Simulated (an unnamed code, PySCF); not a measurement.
Breaking the Si3–H4 bond in CdH4Si (SMILES [SiH3][CdH]) (multiplicity 1 held, fragments rigid). Energies count from the point at 1.487 Å.
Geometry at that point (charge 0, multiplicity 1):
```tsv
atom	x (Å)	y (Å)	z (Å)
Cd	-0.5664	-0.3105	-0.0798
H	-2.0453	-1.1213	-0.2881
Si	1.6349	0.8963	0.2303
H	2.2491	0.5938	1.5500
H	1.4709	2.3720	0.1537
H	2.6257	0.5132	-0.8099
```

Restricted levels (R-, RO-) in cc, def2 and unpolarised 6-31G sets keep to the state of the molecule at rest. Unrestricted levels (U-) break spin symmetry where that is lower. Active spaces are followed from a long bond inwards. Levels need not reach the same state.

Correlated levels freeze the cores. Rows in LANL2DZ carry no dispersion term and start afresh at each structure. LANL2DZ brings its own core potentials from Na on.

Programs: unnamed code (Gaussian orbitals); PySCF for LANL2DZ rows. Values without a source in brackets are computed. In def2 rows elements past Kr take small-core potentials, without spin–orbit coupling.

| level | energy at R = 4.758 Å (eV) |
|---|---|
| R-PBE/def2-TZVPP | (withheld) |
| U-PBE/def2-TZVPP | 3.726 |
| U-B3LYP/LANL2DZ | 3.774 |
| R-B3LYP/def2-TZVPP | (withheld) |
| U-wB97X-V/def2-TZVPP | 3.973 |
| U-MP2/def2-TZVPP | 3.812 |
| R-CCSD/def2-TZVPP | 4.389 |
| FIC-MRCISD on CASSCF(2,2)/def2-TZVPP | 3.840 |
| FIC-MRCISD+Q on CASSCF(2,2)/def2-TZVPP | 3.898 |

R-CCSD ends too high at this distance (4.389 eV against 3.898 eV from FIC-MRCISD+Q), which is a failure of coupled cluster on a closed-shell reference for a nearly broken bond, not the bond's true energy.

### Question
Some entries are withheld; supply them.

### Answer

- R-PBE/def2-TZVPP, energy at R = 4.758 Å (eV): 4.856
- R-B3LYP/def2-TZVPP, energy at R = 4.758 Å (eV): 5.294

Doubts at one or more of the structures used: a restricted determinant that unrestricted orbitals would lower (R-PBE/def2-TZVPP, R-B3LYP/def2-TZVPP, R-CCSD/def2-TZVPP); a spin-contaminated determinant (U-PBE/def2-TZVPP, U-B3LYP/LANL2DZ, U-wB97X-V/def2-TZVPP, U-MP2/def2-TZVPP); other coupled-cluster roots lie near (R-CCSD/def2-TZVPP); T1 above 0.05 (R-CCSD/def2-TZVPP).

The unnamed code is a quantum-chemistry and plane-wave program.
